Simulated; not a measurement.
Values are calculated unless marked as measured or tabulated.
All-electron atom: Zn III in [Ne] 3s2 3p5 3d10 4p1 (not the ground configuration).

Code: a radial shooting solver on a logarithmic mesh with Libxc functionals. Model: Dirac Kohn-Sham, PBE, spin-unpolarised, spherical densities, finite nucleus; open shells are shared between the two j in proportion to 2j + 1; Fermi nuclear charge, rms radius 3.9283 fm.

Energy parts (hartree):
total: -1791.63671
kinetic: 1824.91730
electron-nucleus: -4291.61031
Hartree: 745.54014
exchange-correlation: -70.48385

Orbitals (lengths in bohr, moments of r in powers of bohr; r(90%) holds 90 % of the orbital's charge):
orbital      occ.  eigenvalue (hartree)   <1/r>       <r^4>      <r>  r(90%)  small-component weight
1s1/2           2             -351.3146   30.23  0.00002981  0.05030  0.0899                1.17e-02
2s1/2           2             -43.76284   6.624    0.006315   0.2259   0.350                2.24e-03
2p1/2           2             -38.69859   6.582    0.004500   0.1958   0.321                2.23e-03
2p3/2           4             -37.81958   6.425    0.004767   0.1992   0.325                2.19e-03
3s1/2           2              -5.90671   2.107      0.4524   0.6768    1.01                5.04e-04
3p1/2     1.66667              -4.29352   1.980      0.5767   0.6985    1.08                4.57e-04
3p3/2     3.33333              -4.17885   1.942      0.6113   0.7088    1.09                4.46e-04
3d3/2           4              -1.48981   1.605       1.827   0.8203    1.40                3.23e-04
3d5/2           6              -1.47527   1.595       1.874   0.8254    1.41                3.20e-04
4p1/2    0.333333              -0.67871  0.5143       83.32    2.513    3.76                4.77e-05
4p3/2    0.666667              -0.67039  0.5079       86.85    2.541    3.80                4.69e-05

The highest occupied level is 4p3/2 at -18.242 eV. The density falls to 0.001 e/bohr^3 at r = 3.65 bohr. Summed over all electrons, <r^2> = 20.44 bohr^2, which gives a Langevin (diamagnetic) susceptibility term of -16.2 x 10^-6 cm^3/mol.

The calculation behind this took 0.09 s of wall time on one thread (processor not recorded).
